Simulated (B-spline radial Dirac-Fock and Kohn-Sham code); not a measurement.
Radiative decay of the M4 hole in Bh

System: the free bohrium atom in the configuration 1s2 2s2 2p6 3s2 3p6 3d10 4s2 4p6 4d10 4f14 5s2 5p6 5d10 5f14 6s2 6p6 6d5 7s2 (predicted ground configuration).

Input of the calculation (task.json; shells as n, l, electrons):

```json
{"items": [{
  "Z": 107,
  "q": 0,
  "cfg": [[1, 0, 2], [2, 0, 2], [2, 1, 6], [3, 0, 2], [3, 1, 6], [3, 2, 10], [4, 0, 2], [4, 1, 6], [4, 2, 10], [4, 3, 14], [5, 0, 2], [5, 1, 6], [5, 2, 10], [5, 3, 14], [6, 0, 2], [6, 1, 6], [6, 2, 5], [7, 0, 2]],
  "A": 270,
  "rrms": 5.9733,
  "do": ["binding", "quiet", "decay"],
  "holes": ["K", "L1", "L2", "L3", "M1", "M2", "M3", "M4", "M5", "N1", "N2", "N3", "N4", "N5", "N6", "N7"]
}]}
```

Launch: `python xray_run.py task.json out`

Model: one-electron (LDA, Dirac) transition rates at Dirac-Fock energies. Program: an atomic code on a B-spline grid.

| line | multipole | energy (eV) | rate (s⁻¹) | share (%) |
| --- | --- | --- | --- | --- |
| Mζ2 | E1 | 3485.9 | 3.02e+13 | 4.00 |
| M4-N3 | E1 | 4047.9 | 2.07e+12 | 0.275 |
| Mβ | E1 | 4967.8 | 6.20e+14 | 82.3 |
| M4-O2 | E1 | 5262.1 | 7.70e+12 | 1.02 |
| M4-O3 | E1 | 5413.9 | 5.39e+11 | 0.0716 |
| M4-P2 | E1 | 5726.4 | 1.49e+12 | 0.198 |
| M4-O6 | E1 | 5755.7 | 9.10e+13 | 12.1 |

The listed lines hold 99.9 % of the radiative rate. The radiative width is 0.496 eV in the length form and 0.500 eV in the velocity form; the two differ because the transition energies are not eigenvalue differences of the potential that gave the orbitals.
